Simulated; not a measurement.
Species: neutral roentgenium. Configuration: [Rn] 5f14 6d10 7s1 (a chosen configuration; the ground configuration is not known). Method: scalar-relativistic Kohn-Sham, r2SCAN, spin-polarised, spherical densities, finite nucleus; open shells are filled with parallel spins first (spin-orbit coupling, left out, can overturn this in heavy ions); meta-GGA in the generalised Kohn-Sham scheme; Fermi nuclear charge, rms radius 6.05 fm (estimated from 0.836 A^(1/3) + 0.57 fm); computed with a radial shooting solver on a logarithmic mesh with Libxc functionals.

Local quantities along the radius. ELF = 1/(1 + alpha^2) is the electron localisation function; alpha = (tau - tau_W)/tau_unif compares the Pauli kinetic energy density with that of the uniform gas (summed over spins). tau is taken from the large components.

r (bohr)	ELF	alpha
0.001349	0.999	0.02374
0.001843	0.999	0.03340
0.002518	0.997	0.05046
0.00344	0.993	0.08357
0.0047	0.977	0.1548
0.006421	0.906	0.3230
0.008772	0.663	0.7135
0.01198	0.373	1.297
0.01637	0.378	1.282
0.02237	0.631	0.7646
0.03056	0.755	0.5694
0.04174	0.581	0.8485
0.05703	0.347	1.372
0.07791	0.589	0.8362
0.1064	0.664	0.7116
0.1454	0.344	1.382
0.1986	0.596	0.8230
0.2714	0.651	0.7321
0.3708	0.286	1.578
0.5065	0.627	0.7712
0.692	0.545	0.9130
0.9453	0.442	1.123
1.291	0.557	0.8916
1.764	0.501	0.9984
2.41	0.386	1.261
3.293	0.215	1.912
4.499	0.047	4.507
6.146	0.003	19.23
8.396	0.000	166.0

On this mesh the ELF has minima near r = 0.014, 0.057, 0.15, 0.37, 0.95 bohr, which separate the shells, and maxima near 0.031 (0.76), 0.091 (0.69), 0.23 (0.70), 0.59 (0.64), 1.3 (0.56).

Self-consistent cycle (total energy in hartree, residual of the potential): 1: -45779.87097, 2e+01; 2: -45786.49236, 1e+01; 3: -45787.14331, 2e+00; 4: -45786.93490, 2e-01; 5: -45787.07126, 3e-02; 6: -45787.07182, 9e-03; 7: -45787.07576, 3e-03; 8: -45787.07569, 5e-04; 9: -45787.07571, 2e-04; 10: -45787.07571, 6e-06.

Timing: the calculation behind this took 0.41 s of wall time on one thread (processor not recorded).
